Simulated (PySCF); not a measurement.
Screening by computed properties: pick the candidate that meets the target.

All species are isolated and taken at one optimised geometry, non-relativistic unless stated; the electronic structure was computed with PySCF and density fitting.

The conformers computed, where there is a choice (atom-mapped SMILES and torsion angles):
- `[CH2:1]=[C:2]([CH3:3])[PH:4][C:5]([CH3:6])([CH3:7])[CH3:8]`: C1–C2–P4–C5 -85°, C2–P4–C5–C6 -44°
- `[CH3:1][CH2:2][CH2:3][CH:4]=[O:5]`: C1–C2–C3–C4 180°, C2–C3–C4–O5 0°
- `[OH:1][SiH2:2][O:3][C:4]1=[C:5]([CH2:6][SiH3:7])[C@@H:8]1[F:9]`: O1–Si2–O3–C4 176°, Si2–O3–C4–C5 166°, C4–C5–C6–Si7 -94°, H–O1–Si2–O3 33°
- `[CH3:1][CH2:2][n:3]1[n:4][n:5][cH:6][c:7]1[C:8]([CH3:9])=[O:10]`: C1–C2–N3–N4 96°, C6–C7–C8–C9 2°
- `[CH3:1][C:2]([CH3:3])([CH3:4])[P:5]1[CH2:6][CH2:7][CH2:8]1`: C1–C2–P5–C6 -161°
- `[CH3:1][CH:2]([CH3:3])[CH2:4][P@H+:5]([CH3:6])[CH:7]1[CH2:8][CH2:9]1`: C1–C2–C4–P5 -56°, C2–C4–P5–C6 -52°, C4–P5–C7–C8 -87°
- `[CH2:1]=[C:2]([CH3:3])[P@H+:4]([CH3:5])[CH2:6][CH:7]([CH3:8])[CH3:9]`: C1–C2–P4–C5 -127°, C2–P4–C6–C7 -142°, P4–C6–C7–C8 70°
- `[CH2:1]=[CH:2][n:3]1[n:4][n:5][c:6]([CH3:7])[c:8]1[O:9][CH3:10]`: C1–C2–N3–N4 0°, C6–C8–O9–C10 0°

**Question.** Wanted: dipole moment between 1.7 D and 2.3 D (PBE0/pcSseg-1) and smallest rotational constant below 2 GHz (GFN2-xTB), at GFN2-xTB geometries. Which candidate meets both?
A. `CCn1nncc1C(C)=O`
B. `C=C(C)PC(C)(C)C`
C. `O[SiH2]OC1=C(C[SiH3])[C@@H]1F`
D. `CCCC=O`

**Answer.** C. Computed values:
```csv
species,dipole moment,smallest rotational constant
C=C(C)PC(C)(C)C,1.38 D,1.098 GHz
O[SiH2]OC1=C(C[SiH3])[C@@H]1F,2.11 D,0.449 GHz
CCn1nncc1C(C)=O,2.39 D,0.841 GHz
CCCC=O,2.64 D,2.308 GHz
```

**Question.** Wanted: HOMO–LUMO gap between 6.7 eV and 7.4 eV (PBE0/pcSseg-1) and HOMO energy above -6.8 eV (PBE0/pcSseg-1), at GFN2-xTB geometries. Which candidate meets both?
A. `C=C(C)PC(C)(C)C`
B. `C(CCC)=O`
C. `O[SiH2]OC1=C(C[SiH3])[C@@H]1F`
D. `CC(C)C[P@@H+](C1CC1)C`
E. `C=Cn1nnc(C)c1OC`
F. `C=C(C)[P@H+](C)CC(C)C`
G. `CC(C)(C)P1CCC1`

**Answer.** G. Computed values:
```csv
species,HOMO–LUMO gap,HOMO energy
C=Cn1nnc(C)c1OC,5.84 eV,-6.66 eV
C=C(C)PC(C)(C)C,6.43 eV,-6.51 eV
C(CCC)=O,6.90 eV,-7.39 eV
CC(C)(C)P1CCC1,7.02 eV,-6.25 eV
C=C(C)[P@H+](C)CC(C)C,7.37 eV,-12.19 eV
O[SiH2]OC1=C(C[SiH3])[C@@H]1F,7.47 eV,-7.02 eV
CC(C)C[P@@H+](C1CC1)C,9.21 eV,-12.89 eV
```

Timing: 8 timed runs behind this (PBE0/pcSseg-1 NMR shielding; inputs of 13 to 27 atoms) took 7.6 s to 3.6 min of wall time each (median 95 s), on one thread of Arm Neoverse V1 (where recorded). Some hosts were shared with other jobs, which can slow a run.
